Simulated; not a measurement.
All-electron atom: Pu in [Rn] 5f5.5 7s1 7p1.5 (fractional occupations, a model configuration). Method: Dirac Kohn-Sham, PBE, spin-unpolarised, spherical densities, point nucleus; open shells fill j = l - 1/2 first; computed with a radial shooting solver on a logarithmic mesh with Libxc functionals.

Radial electron density D(r) = 4 pi r^2 rho(r):

r (bohr),D(r) (e/bohr)
0.0007464,18.01
0.001036,27.46
0.00145,41.37
0.002029,60.40
0.002817,83.81
0.003941,110.5
0.005515,134.4
0.007656,147.0
0.01071,143.7
0.01499,131.4
0.02081,132.8
0.02912,161.1
0.04043,183.0
0.05657,162.0
0.07917,150.7
0.1099,178.0
0.1538,142.9
0.2152,112.9
0.2987,128.3
0.418,72.66
0.585,43.13
0.812,33.28
1.136,17.63
1.59,9.776
2.207,3.801
3.089,1.204
4.322,0.6867
6,0.3109
8.396,0.06462
11.75,0.005314
16.31,0.0001335

D(r) has 4 maxima, at r = 0.00843, 0.0408, 0.114, 0.282 bohr, and minima at 0.0175, 0.0719, 0.202 bohr, inside which lie 2.08, 10.88, 30.20 electrons.

The run behind this needed 0.32 s of wall time on one thread (processor not recorded).
